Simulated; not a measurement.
Ligand exchange: Zr(CH3)4 + C3H7Cl → Zr(CH3)3Cl + C4H10

Gas-phase species: Zr(CH3)4, singlet; C3H7Cl (2-chloropropane) `CC(C)Cl`, singlet; Zr(CH3)3Cl, singlet; C4H10 (isobutane) `CC(C)C`, singlet. The partners trade CH3 for Cl: Zr–CH3 and C–Cl bonds give way to Zr–Cl and C–CH3.

Shapes, held fixed at every level: PBE0-D4/def2-TZVP. Programs: an electronic-structure code. Electronic energies: no zero-point or thermal term.

(1) Estimate ΔE of this reaction.

## Answers

(1) MP2/def2-TZVPP gives ΔE = -240.3 kJ/mol; the levels span -270.3 to -222.7. The median of the levels is -245.5. No measured value is set beside it here. For atoms past krypton def2 sets carry core potentials with scalar relativity. Outer-core shells of Zr are correlated, in sets that cover them unevenly.

```csv
level,kind,ΔE (kJ/mol)
HF/def2-SVP,Hartree–Fock,-270.3
HF/def2-TZVPP,Hartree–Fock,-250.8
PBE-D4/def2-TZVPP,GGA,-222.7
PBE0-D4/def2-TZVPP,global hybrid,-231.3
r2SCAN0-D4/def2-TZVPP,global hybrid,-237.4
MP2/def2-SVP,perturbation theory,-263.7
CCSD/def2-SVP,coupled cluster or CI,-261.3
MP2/def2-TZVPP,perturbation theory,-240.3
```

Timing: 22 timed runs behind this (inputs of 11 to 17 atoms) took 1.4 s to 6.8 min of wall time each (median 4.8 s), on 2 to 4 threads of various AMD EPYC, Arm Neoverse and Intel Xeon processors, plus one NVIDIA H100 GPU for 5 of the runs. The hosts and some GPUs were shared, and the program was a development build.
